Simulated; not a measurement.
SbH2(tBu) (C₄H₁₁Sb). The state is a singlet with charge 0. Geometry r2SCAN-D4/def2-SVP.

Cartesian coordinates in Å:
```
C 0.0843 -0.0538 -0.0847
C -0.1481 0.1294 -1.5852
C 1.5655 0.1259 0.2512
C -0.7670 0.9317 0.7117
Sb -0.4562 -2.1675 0.4190
H -0.4315 -1.8635 2.1123
H -2.1454 -1.8463 0.3649
H 0.1387 1.1552 -1.8863
H 0.4543 -0.5696 -2.1886
H -1.2073 -0.0078 -1.8592
H 2.2078 -0.5744 -0.3081
H 1.7646 -0.0121 1.3268
H 1.8881 1.1509 -0.0139
H -0.6279 0.8132 1.7979
H -1.8407 0.8197 0.4930
H -0.4792 1.9690 0.4493
```

In the def2 sets Sb takes a core potential; there is no spin–orbit coupling. Another isomer (singlet) lies 0.35 eV lower at PBE0-D4/def2-TZVP; other spin states weren't run for this one.

(1) Estimate the orbital energies around the gap (eV) with PBE-D4/def2-SVP, PBE-D4/def2-TZVP, B97M-V/def2-TZVP, PBE0-D4/def2-TZVP, BHLYP-D4/def2-TZVP.

Answers

(1) 
```tsv
orbital	PBE-D4/def2-SVP	PBE-D4/def2-TZVP	B97M-V/def2-TZVP	PBE0-D4/def2-TZVP	BHLYP-D4/def2-TZVP
HOMO−9	-10.65	-10.73	-11.24	-12.35	-13.84
HOMO−8	-10.63	-10.72	-11.22	-12.33	-13.82
HOMO−7	-9.38	-9.48	-9.96	-10.99	-12.43
HOMO−6	-9.28	-9.38	-9.85	-10.89	-12.33
HOMO−5	-8.75	-8.84	-9.34	-10.33	-11.78
HOMO−4	-8.05	-8.12	-8.56	-9.50	-10.83
HOMO−3	-8.05	-8.12	-8.56	-9.50	-10.83
HOMO−2	-7.83	-7.90	-8.30	-9.14	-10.29
HOMO−1	-6.78	-6.86	-7.16	-7.97	-9.00
HOMO	-5.65	-5.75	-5.97	-6.73	-7.61
LUMO	-0.92	-1.14	-1.07	-0.38	0.40
LUMO+1	-0.45	-0.64	-0.60	0.13	0.89
LUMO+2	0.57	0.00	0.12	0.76	1.39
LUMO+3	1.58	1.07	1.22	1.91	2.60
LUMO+4	2.33	1.64	1.81	2.44	3.06
LUMO+5	2.35	1.70	1.86	2.50	3.11
```

Wall-clock times with 16 atoms in the input: PBE-D4/def2-SVP single point, 1.4 s; PBE-D4/def2-TZVP single point, 3.5 s; BHLYP-D4/def2-TZVP single point, 4 s; PBE0-D4/def2-TZVP single point, 4.8 s; B97M-V/def2-TZVP single point, 13 s. They ran on 4 threads of Arm Neoverse V2. Launch command: `dft run in.yaml --threads 4 --pin off --events-out ev --progress --plain --max-ram 4787MiB`. This isn't a like-for-like benchmark. The hosts were shared, and the program was a development build.
